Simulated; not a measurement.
Spin polarisation of the 7s1 shell in Ac2+. Start: [Rn] 7s(up 0.5, down 0.5); electrons of 7s are moved from spin down to spin up, other shells keep equal spins. Method: scalar-relativistic Kohn-Sham, LDA (Slater exchange, Perdew-Wang correlation), spin-polarised, spherical densities, finite nucleus; Fermi nuclear charge, rms radius of each element as measured or else 0.836 A^(1/3) + 0.57 fm; computed with a radial shooting solver on a logarithmic mesh with Libxc functionals.

| moment (Bohr magnetons) | E - E(0) (eV) | e(7s up) (eV) | e(7s down) (eV) | 6p down minus up (eV) |
|---|---|---|---|---|
| 0 | 0.000 | -14.958 | -14.958 | 0.000 |
| 0.25 | -0.010 | -15.038 | -14.870 | 0.039 |
| 0.5 | -0.042 | -15.112 | -14.772 | 0.079 |
| 0.75 | -0.096 | -15.180 | -14.662 | 0.119 |
| 1 | -0.172 | -15.241 | -14.534 | 0.159 |

At moment 1 the spin-polarisation energy is -0.172 eV and the 7s exchange splitting 0.706 eV, that is 0.706 eV per Bohr magneton; E = -I m^2/4 would give I = 0.687 eV.

Time and hardware: 5 timed runs behind this took 0.31 to 0.33 s of wall time each (median 0.33 s), on one thread (processor not recorded).
